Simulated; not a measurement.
Values are calculated unless marked as measured or tabulated.
All-electron atom: Pu II in [Xe] 4f14 5d10 5f8 6p6 7s1 (not the ground configuration). Level of theory: non-relativistic Kohn-Sham, TPSS, spin-polarised, spherical densities, point nucleus; open shells are filled with parallel spins first (spin-orbit coupling, left out, can overturn this in heavy ions); meta-GGA in the generalised Kohn-Sham scheme; relativity is left out, which matters for an element this heavy (a radial shooting solver on a logarithmic mesh with Libxc functionals).

Normalised radial functions P(r) = r R(r), r in bohr:

r,5d down,6s down
0.00315,0.0003,0.0726
0.004338,0.0009,0.0882
0.005974,0.0022,0.1012
0.008228,0.0053,0.1060
0.01142,0.0128,0.0935
0.01573,0.0292,0.0545
0.02166,0.0636,-0.0156
0.03007,0.1312,-0.1061
0.04141,0.2411,-0.1678
0.05702,0.3848,-0.1344
0.07853,0.4958,0.0267
0.109,0.4264,0.2150
0.1501,0.0518,0.1840
0.2067,-0.4920,-0.1276
0.287,-0.7005,-0.3339
0.3952,-0.1482,-0.0108
0.5443,0.7978,0.4542
0.7496,1.2766,0.2845
1.041,0.9693,-0.4584
1.433,0.4315,-0.9104
1.973,0.1132,-0.7570
2.739,0.0149,-0.3419
3.772,0.0009,-0.0857
5.195,0.0000,-0.0106
7.154,0.0000,-0.0005
9.932,0.0000,0.0000
13.68,0.0000,0.0000

5d down: eigenvalue -111.00 eV, 2 radial nodes at r = 0.155, 0.416 bohr, <r> = 0.846 bohr, 90 % of the charge inside 1.23 bohr. 6s down (empty): eigenvalue -38.187 eV, 5 radial nodes at r = 0.0204, 0.0753, 0.185, 0.398, 0.858 bohr, <r> = 1.70 bohr, 90 % of the charge inside 2.42 bohr.

The run behind this needed 0.3 s of wall time on one thread (processor not recorded).
